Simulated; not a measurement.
Q: These are the eigenvalues of the occupied orbitals of an atom or ion with whole-number occupations (eV). All-electron calculation, non-relativistic Kohn-Sham, exchange-only PBE, spin-polarised, spherical densities, point nucleus. Program: a radial shooting solver on a logarithmic mesh with Libxc functionals.

orbital  eigenvalue
1s        -93757.80
2s        -16140.48
2p        -15595.96
3s        -4016.723
3p        -3752.578
3d        -3259.246
4s        -991.2410
4p        -871.0934
4d        -647.6903
4f        -339.9434
5s        -216.2980
5p        -171.3498
5d         -93.9037
6s         -38.6519
6p         -26.2674
7s          -7.7747

Which element is it, and in what charge state? The configuration may be excited. Open shells, if any, are filled with parallel spins first.

A: Z = 89, actinium, charge +1: Ac+ in [Rn] 7s2. The list shows which subshells hold electrons but not how many an open one holds; the 1s level, -3445.5 hartree, gives Z - s = 83.0 by -(Z - s)^2/2, which with screening narrows Z to a few neighbours, and the depths of the outer levels then fix element, charge and occupations together.

Time and hardware: the run behind this needed 0.27 s (wall time) on one thread (processor not recorded).
